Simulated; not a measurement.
Trial structure: H8O2Si3 (intended: SMILES O[SiH2][SiH2][SiH2]O), bond Si3-Si4 stretched by 0.9 A.

```xyz
13

O     -3.2098     0.4852     1.2569
Si    -1.8569     0.6780     0.2188
Si    -0.2565    -0.7658     0.8000
Si     2.1989    -0.3847    -1.1074
O      2.7657     1.2313    -0.9949
H     -3.5496    -0.4235     1.0584
H     -1.3381     2.0486     0.3370
H     -2.2605     0.4250    -1.1724
H     -0.7660    -2.1397     0.6805
H      0.1556    -0.5077     2.1875
H      1.7843    -0.6616    -2.4905
H      3.2714    -1.3129    -0.7192
H      3.0615     1.3278    -0.0548
```
Charge 0, spin multiplicity 1.

The numbers are results of PBE/def2-TZVP, restricted, not measurements.

After 14 energy evaluations the energy has fallen by 33.6 kcal/mol and the intended bonds are there. Against the start: Newly counted as bonds: Si3–Si4 (3.13 → 2.36 Å). The end point (C1): minimum.

Final geometry:
```xyz
13

O     -3.0581     0.5040     1.1330
Si    -1.7499     0.6987     0.1072
Si     0.0509    -0.7433     0.5954
Si     1.8817    -0.4382    -0.8648
O      2.4794     1.1242    -0.8233
H     -3.4317    -0.3892     1.1805
H     -1.3388     2.1231     0.2831
H     -2.1420     0.4854    -1.3274
H     -0.4076    -2.1713     0.4809
H      0.5063    -0.5397     2.0129
H      1.4590    -0.6479    -2.2817
H      2.9494    -1.4421    -0.5321
H      2.8010     1.4363     0.0363
```

Bonds are judged by distance (1.2 times the sum of covalent radii, 1.32 for bridging hydrogen, 1.5 where pieces are held stiffly; atoms across a flat four-ring of two O, N, S or halogen bridges, and doubly bridged s-block atoms, are not joined).

The first relaxation and Hessian took around 9 core-minutes (rough).
